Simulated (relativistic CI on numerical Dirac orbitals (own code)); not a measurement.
## Inner-shell lines of Rg97+

Method of calculation: Dirac-Coulomb-Breit CI, KLI orbitals optimised for each configuration, model QED, unscaled Slater integrals (own radial code, finite nucleus).

Configuration list (outside the closed core 2s2 2p6): 1s²3s²3p², 1s3s²3p³, 1s3s²3p²4p, 1s3s3p⁴, 1s²3s3p³, 1s3s3p³4p. Levels of other configurations are missing.

The table holds the strongest lines. The upper levels have an inner-shell vacancy. Auger decay, open to those above the ionisation limit, is not computed, and radiative decays to configurations outside the model are missing too. Absolute energies can be off by a few tenths of a per cent, so close lines can change order. LS names give the leading component, which can be well under half, for lower levels too. Brackets number the levels in order of energy.

```tsv
E (eV)	Upper	Lower	A (s⁻¹)	gA (s⁻¹)
178026.4	1s3s²3p³ ³P°2 [16]	1s²3s²3p² ¹D2 [3]	8.26e+15	4.13e+16
178039.8	1s3s²3p³ ³P°2 [16]	1s²3s²3p² ³P1 [2]	8.27e+15	4.13e+16
178047.8	1s3s²3p³ ¹P°1 [17]	1s²3s²3p² ¹D2 [3]	1.39e+16	4.18e+16
178092.9	1s3s²3p³ ⁵S°2 [18]	1s²3s²3p² ³P2 [6]	9.96e+15	4.98e+16
178094.2	1s3s²3p³ ³D°3 [19]	1s²3s²3p² ³P2 [6]	1.10e+16	7.73e+16
178104.1	1s3s²3p³ ³S°1 [20]	1s²3s²3p² ³P2 [6]	1.12e+16	3.36e+16
180881.9	1s3s3p⁴ ⁵P3 [24]	1s²3s3p³ ³P°2 [4]	6.37e+15	4.46e+16
180895.7	1s3s²3p³ ¹P°1 [17]	1s²3s²3p² ³P0 [1]	2.46e+16	7.39e+16
180924.5	1s3s3p⁴ ¹P1 [27]	1s²3s3p³ ¹P°1 [5]	3.11e+16	9.32e+16
180938.3	1s3s3p⁴ ³P2 [25]	1s²3s3p³ ³P°2 [4]	3.13e+16	1.56e+17
180950.1	1s3s²3p³ ⁵S°2 [18]	1s²3s²3p² ¹D2 [3]	1.39e+16	6.97e+16
180951.4	1s3s²3p³ ³D°3 [19]	1s²3s²3p² ¹D2 [3]	6.24e+15	4.37e+16
180960.6	1s3s3p⁴ ³S1 [26]	1s²3s3p³ ³P°2 [4]	1.54e+16	4.62e+16
180974.7	1s3s²3p³ ³S°1 [20]	1s²3s²3p² ³P1 [2]	3.08e+16	9.23e+16
180974.9	1s3s3p⁴ ³P2 [28]	1s²3s3p³ ¹P°1 [5]	8.41e+15	4.21e+16
180991.9	1s3s²3p³ ³P°1 [21]	1s²3s²3p² ¹D2 [3]	1.54e+16	4.63e+16
181020.8	1s3s²3p³ ³D°2 [22]	1s²3s²3p² ¹D2 [3]	1.99e+16	9.96e+16
181034.3	1s3s²3p³ ³D°2 [22]	1s²3s²3p² ³P1 [2]	8.34e+15	4.17e+16
181078.0	1s3s²3p³ ³P°2 [30]	1s²3s²3p² ³P2 [6]	1.87e+16	9.33e+16
181099.5	1s3s²3p³ ¹P°1 [31]	1s²3s²3p² ³P2 [6]	3.08e+16	9.23e+16
186942.8	1s3s3p³4p ³D3 [53]	1s²3s3p³ ³P°2 [4]	3.80e+15	2.66e+16
187016.7	1s3s²3p²4p ³D°3 [45]	1s²3s²3p² ¹D2 [3]	3.80e+15	2.66e+16
187150.8	1s3s²3p²4p ³D°3 [90]	1s²3s²3p² ³P2 [6]	3.85e+15	2.69e+16
188130.5	1s3s3p³4p ³P2 [77]	1s²3s3p³ ³P°2 [4]	5.22e+15	2.61e+16
188130.5	1s3s²3p²4p ³D°1 [43]	1s²3s²3p² ³P0 [1]	1.02e+16	3.05e+16
188137.0	1s3s3p³4p ⁵P3 [78]	1s²3s3p³ ³P°2 [4]	4.62e+15	3.24e+16
188146.7	1s3s3p³4p ³P1 [79]	1s²3s3p³ ³P°2 [4]	9.34e+15	2.80e+16
188150.8	1s3s3p³4p ³P2 [84]	1s²3s3p³ ¹P°1 [5]	4.89e+15	2.44e+16
188171.5	1s3s3p³4p ⁵P3 [80]	1s²3s3p³ ³P°2 [4]	3.02e+15	2.11e+16
188221.4	1s3s²3p²4p ³P°2 [67]	1s²3s²3p² ³P1 [2]	8.27e+15	4.14e+16
188238.0	1s3s²3p²4p ³D°1 [70]	1s²3s²3p² ³P1 [2]	8.45e+15	2.53e+16
188266.6	1s3s²3p²4p ³F°3 [73]	1s²3s²3p² ¹D2 [3]	5.72e+15	4.00e+16
188322.6	1s3s²3p²4p ³P°1 [120]	1s²3s²3p² ³P2 [6]	6.22e+15	1.87e+16
188340.0	1s3s²3p²4p ³P°2 [121]	1s²3s²3p² ³P2 [6]	9.40e+15	4.70e+16
188345.9	1s3s²3p²4p ³D°3 [123]	1s²3s²3p² ³P2 [6]	7.40e+15	5.18e+16
```

The calculation behind this took 0.38 s (wall time) on one thread (processor not recorded).
